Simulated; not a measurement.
Ds XXIX, configuration [Hg] 5f(5/2: 2, 7/2: 0) (not the ground configuration). Method: Dirac Kohn-Sham, BLYP, spin-unpolarised, spherical densities, finite nucleus; Fermi nuclear charge, rms radius 6.05 fm (estimated from 0.836 A^(1/3) + 0.57 fm); computed with a radial shooting solver on a logarithmic mesh with Libxc functionals.

X-ray form factor f0, the Fourier transform of the density (f0(0) = 82):

sin(theta)/lambda (1/angstrom),f0 (electrons)
0.05,81.797
0.1,81.194
0.15,80.210
0.2,78.873
0.25,77.221
0.3,75.299
0.4,70.847
0.5,65.923
0.6,60.901
0.8,51.612
1,44.106
1.25,37.115
1.5,31.878
2,24.037

Run time: the calculation behind this needed 0.4 s of wall time on one thread (processor not recorded).
